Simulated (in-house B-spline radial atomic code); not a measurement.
# Binding energies in Th V (Th4+)

NIST's tabulated ground configuration is [Xe] 4f14 5d10 6s2 6p6; each binding energy is the energy of the ion with one electron taken from that subshell, relaxed, less that of the parent. Computed with an all-electron radial atomic-structure program (B-spline basis): Dirac-Hartree-Fock, average of configuration, Fermi nucleus of rms radius 5.7848 fm. Energies include first-order Breit, QED and recoil terms.

```tsv
subshell	X-ray name	binding energy (eV)	-ε (eV)	relaxation (eV)
1s	K	109686	110468.5	100.7
2s	L1	20521.9	20674.3	59.4
2p1/2	L2	19737	19894.6	65.1
2p3/2	L3	16344.4	16457.5	59.4
3s	M1	5235.6	5287.8	32.5
3p1/2	M2	4881.9	4934.8	34.1
3p3/2	M3	4097.8	4139.1	31.0
3d3/2	M4	3537.2	3578.9	34.6
3d5/2	M5	3378.6	3417.0	33.6
4s	N1	1380.3	1398.8	13.8
4p1/2	N2	1221.6	1239.7	13.9
4p3/2	N3	1017.8	1032.0	12.3
4d3/2	N4	762.9	776.4	12.5
4d5/2	N5	725.3	737.7	12.0
4f5/2	N6	388.8	401.2	12.7
4f7/2	N7	379.6	391.5	12.4
5s	O1	342.1	347.5	4.5
5p1/2	O2	279.4	284.4	4.2
5p3/2	O3	233.1	236.9	3.6
5d3/2	O4	137.8	140.9	3.1
5d5/2	O5	130.9	133.7	2.9
6s	P1	87.23	88.09	0.68
6p1/2	P2	66.48	67.24	0.63
6p3/2	P3	57.66	58.15	0.47
```

Relaxation = -ε minus the binding energy without Breit, QED and recoil terms.

Emission lines follow as differences of binding energies, with λ = 12398.42 eV·Å / E:

```
 line          holes  energy (eV)  wavelength (Å)
 K-L3     1s → 2p3/2      93342.0         0.13283
 K-L2     1s → 2p1/2      89949.4         0.13784
 K-M3     1s → 3p3/2     105588.6         0.11742
L3-M5  2p3/2 → 3d5/2      12965.8         0.95624
L2-M4  2p1/2 → 3d3/2      16199.8         0.76534
L1-M3     2s → 3p3/2      16424.1         0.75489
L3-M1     2p3/2 → 3s      11108.8          1.1161
L2-N4  2p1/2 → 4d3/2      18974.1         0.65344
M5-N7  3d5/2 → 4f7/2       2999.0          4.1342
M4-N6  3d3/2 → 4f5/2       3148.4           3.938
```

Problem. What screening constant σ does Moseley's law, E = (3/4)·13.6057 eV·(Z - σ)², need for K-L3?

Solution. σ = -5.64.

Moseley's non-relativistic formula needs a falling, then negative, screening constant for heavy elements, because relativity binds the 1s electron more strongly than the formula allows.

Problem. What does it cost to remove both a 3p1/2 and a 5d5/2 electron?

Solution. 5037 eV, which is 24.13 eV more than the two single binding energies together.

Problem. What does it cost to remove both a 3s and a 4p3/2 electron?

Solution. 6301.6 eV, which is 48.16 eV more than the two single binding energies together.

Problem. What does it cost to remove both a 4s and a 4p3/2 electron?

Solution. 2434.9 eV, which is 36.9 eV more than the two single binding energies together.

Time and hardware: 38 timed runs behind this needed 1.3 to 2.7 s of wall time each (median 2.2 s), on one thread (processor not recorded).
